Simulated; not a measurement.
The cluster B2C4. Total charge 0; singlet. Geometry r2SCAN-D4/def2-SVP; atoms count from 1.

```xyz
6

B    -1.200    0.228   -0.115
B    -0.163    0.706    0.990
C    -0.438   -0.842   -0.904
C     0.246   -0.824    0.387
C     1.202    0.318    0.413
C     0.351    0.414   -0.771
```

The restricted singlet is unstable towards broken spin symmetry in Hartree–Fock (as tested in another run); at PBE0-D4/def2-TZVP this wasn't settled. Another isomer (singlet) lies 1.93 eV lower at PBE0-D4/def2-TZVP; other spin states weren't run for this one.

Estimate the Mulliken populations from the PBE0/def2-TZVP orbitals of the program.


```tsv
atom	charge (e)
B1	0.10
B2	0.10
C3	-0.05
C4	-0.06
C5	-0.05
C6	-0.06
```
Mulliken values and Mayer orders depend strongly on the basis.

And the Mayer bond orders between bonded heavy atoms (over 0.3)?

B1–B2 1.17 (1.59 Å); B1–C3 1.08 (1.53 Å); B1–C4 0.43 (1.86 Å); B1–C6 0.63 (1.69 Å); B2–C4 0.63 (1.69 Å); B2–C5 1.08 (1.53 Å); B2–C6 0.43 (1.86 Å); C3–C4 1.04 (1.46 Å); C3–C6 0.97 (1.49 Å); C4–C5 0.97 (1.49 Å); C4–C6 0.61 (1.70 Å); C5–C6 1.04 (1.46 Å). Values over 0.3 also appear between atoms too far apart for a bond (C3–C5 0.30 at 2.40 Å); they arise where an orbital or an unpaired electron spreads over both atoms.
